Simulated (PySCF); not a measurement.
Several orderings of computed values.

Species are written as SMILES; each is one conformer at its optimised geometry, gas phase, non-relativistic unless stated. Electronic properties by PySCF.

Dipoles, sizes and rotational constants follow the conformer. The torsions of the flexible species, by atom-mapped SMILES:
- `[NH2:1][CH2:2][c:3]1[cH:4][cH:5][n:6][cH:7][cH:8]1`: N1–C2–C3–C4 -87°, H–N1–C2–C3 -60°, H–N1–C2–C3 59°
- `[CH2:1]=[CH:2]/[N:3]=[CH:4]/[C:5]#[C:6][CH2:7][NH2:8]`: C1–C2–N3–C4 180°, H–N8–C7–C6 59°, H–N8–C7–C6 -59°
- `[CH3:1][S:2][C:3]1=[CH:4][C:5]([F:6])=[CH:7][SiH2:8]1`: C1–S2–C3–C4 180°
- `[CH3:1][O:2][SiH2:3][O:4][CH2:5][CH:6]([Cl:7])[Cl:8]`: C1–O2–Si3–O4 180°, O2–Si3–O4–C5 -35°, Si3–O4–C5–C6 -86°, O4–C5–C6–Cl7 73°

Problem. Rank by electronic spatial extent ⟨r²⟩ about the centre of nuclear charge, highest first (wB97X-D/def2-SVPD at GFN2-xTB geometries).
A. `C=C/N=C/C#CCN`
B. `[H]/N=C\C#CCF`
C. `CSC1=CC(F)=C[SiH2]1`
D. `CO[SiH2]OCC(Cl)Cl`
E. `c1ncpc(Cl)c1`
F. `NCc1ccncc1`

Solution. D (2052 bohr²), A (1786 bohr²), C (1540 bohr²), E (1005 bohr²), F (969 bohr²), B (853 bohr²).

Problem. Rank by HOMO–LUMO gap, highest first (wB97X-D/def2-SVPD at GFN2-xTB geometries).
A. `C=C/N=C/C#CCN`
B. `CO[SiH2]OCC(Cl)Cl`
C. `n1ccc(pc1)Cl`
D. `[H]/N=C\C#CCF`
E. `NCc1ccncc1`
F. `C1(F)=C[SiH2]C(=C1)SC`

Solution. B (11.73 eV), D (10.17 eV), E (9.88 eV), C (8.77 eV), A (8.41 eV), F (7.81 eV).

Problem. By how much do the two ends of that ranking differ?

Solution. By 3.92 eV, between `CO[SiH2]OCC(Cl)Cl` and `CSC1=CC(F)=C[SiH2]1`.

Problem. Rank by HOMO energy, lowest first (wB97X-D/def2-SVPD at GFN2-xTB geometries).
A. `c1c(CN)ccnc1`
B. `C=C/N=C/C#CCN`
C. `C(CF)#C/C=N\[H]`
D. `CO[SiH2]OCC(Cl)Cl`
E. `CSC1=CC(F)=C[SiH2]1`
F. `Clc1ccncp1`

Solution. D (-10.10 eV), C (-9.98 eV), F (-9.34 eV), A (-8.99 eV), B (-8.56 eV), E (-7.70 eV).

Problem. Rank by smallest rotational constant, highest first (GFN2-xTB).
A. `C=C/N=C/C#CCN`
B. `CSC1=CC(F)=C[SiH2]1`
C. `NCc1ccncc1`
D. `c1pc(ccn1)Cl`
E. `C(Cl)(Cl)CO[SiH2]OC`

Solution. C (1.253 GHz), D (1.059 GHz), B (0.696 GHz), A (0.611 GHz), E (0.550 GHz).

Problem. By how much do the two ends of that ranking differ?

Solution. By 0.703 GHz, between `NCc1ccncc1` and `CO[SiH2]OCC(Cl)Cl`.

Problem. Rank by dipole moment, lowest first (wB97X-D/def2-SVPD at GFN2-xTB geometries).
A. `[H]/N=C\C#CCF`
B. `CO[SiH2]OCC(Cl)Cl`
C. `Clc1ccncp1`
D. `NCc1ccncc1`
E. `CSC1=CC(F)=C[SiH2]1`

Solution. C (1.04 D), D (1.24 D), B (1.82 D), A (2.20 D), E (2.94 D).

Problem. Rank by static isotropic polarisability, lowest first (wB97X-D/def2-SVPD at GFN2-xTB geometries).
A. `ClC1=PC=NC=C1`
B. `ClC(CO[SiH2]OC)Cl`
C. `CSC1=CC(=C[SiH2]1)F`
D. `[H]/N=C\C#CCF`
E. `c1cnccc1CN`

Solution. D (58.2 au), E (82.6 au), A (89.4 au), B (94.9 au), C (105.9 au).

Timing: 6 timed runs behind this (TDDFT wB97X-D/def2-SVPD; inputs of 10 to 16 atoms) needed 16 s to 1.9 min of wall time each (median 55 s), on one thread of various Arm Neoverse and Intel Xeon processors (where recorded). Some hosts were shared, so the times are rough.
